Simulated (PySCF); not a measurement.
## Continuum solvent and chemical shifts

Bonds (- single, = double, # triple, : aromatic): C1=C2, C2-C3, C3=C4, C4-C5, C5-C6, C6-F7, C6=C8, C8-F9, C8-F10, C5=C11, C11-C2. C1 carries H12, H13; C3 carries H14; C4 carries H15; C11 carries H16. H13 is cis to C3; H12 is trans to C3.

GIAO PBE0/pcSseg-1 in PySCF on one PBE0-D3(BJ)/def2-SVP conformer, non-relativistic, equivalent nuclei averaged. Solvents enter as an IEF-PCM continuum (cyclohexane with ε = 2.0, water with ε = 78.4) around the gas-phase geometry. Shifts are referred to TMS, CFCl3 computed in the same medium.

In cyclohexane, δ in ppm: C8 163.6, C2 157.6, C5 140.5, C1 137.6, C4 137.0, C3 134.4, C6 133.5, C11 124.9, F10 -98.6, F9 -114.0, F7 -191.8, H15 6.83, H16 6.58, H14 6.55. Dipole moment 2.46 D.

(1) How does each δ change in the more polar medium?

(2) Which of the listed nuclei move most (in ppm), and what does the model miss?

## Answers

(1) 
```tsv
atoms	environment	Δδ, water
C8	fully substituted alkene carbon	+0.9
C2	fully substituted alkene carbon	-0.4
C5	fully substituted alkene carbon	+0.1
C1	terminal =CH2 carbon	+5.1
C4	alkene CH	+0.2
C3	alkene CH	+1.2
C6	fully substituted alkene carbon	+0.6
C11	alkene CH	+0.5
F10	vinylic fluorine	+1.0
F9	vinylic fluorine	+3.0
F7	vinylic fluorine	-0.6
H15	hydrogen on an alkene CH	+0.10
H16	hydrogen on an alkene CH	+0.12
H14	hydrogen on an alkene CH	+0.21
```

Changes are relative to cyclohexane. The dipole moment becomes 2.88 D in water.

(2) C1 (terminal =CH2 carbon, +5.1 ppm) in water. A continuum only polarises the solute; specific hydrogen bonds, the anisotropy of aromatic solvents and changes of geometry or conformer are outside it.

Timing: of two timed runs behind this (PBE0/pcSseg-1 NMR shielding; inputs of 16 atoms), the shorter took 70 s of wall time and the longer 84 s, on one thread of Arm Neoverse N1. The hosts were shared, so the times are rough.
